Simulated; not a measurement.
Species: SnHSF, charge 0, singlet. SnHSF (SMILES [F][Sn][SH]).
B3LYP-D3(BJ)/def2-TZVP minimum from the program:
```xyz
4

Sn     0.1563    -0.2374     0.5010
F      0.4355    -1.5567    -0.9191
S     -0.6792     1.4695    -1.0448
H     -0.8665     2.3674    -0.0595
```
Charge 0, spin multiplicity 1.

Total energies in def2-SVP, 18 correlated electrons, 15 frozen orbitals. Radicals and triplets start from unrestricted determinants; spin-orbit coupling is neglected. Correlated methods leave the cores frozen (noble-gas shells, and filled d and f shells in the p block). Past Kr the def2 sets carry scalar-relativistic core potentials. Spin-orbit terms, left out, reach several kcal/mol for Br and I, and more for heavier atoms.

```csv
method,program,energy (Eh),minus CCSDT(Q) (mEh)
HF,unnamed code,-710.76042,421.98
MP2,unnamed code,-711.14454,37.86
CCSD,unnamed code,-711.17000,12.41
CCSD(T),unnamed code,-711.18020,2.20
CCSDT(Q),unnamed code,-711.18241,0.00
```

Rough core times of the program's runs on a shared machine: CCSD(T) under 20 s, CCSDT(Q) 2 min.
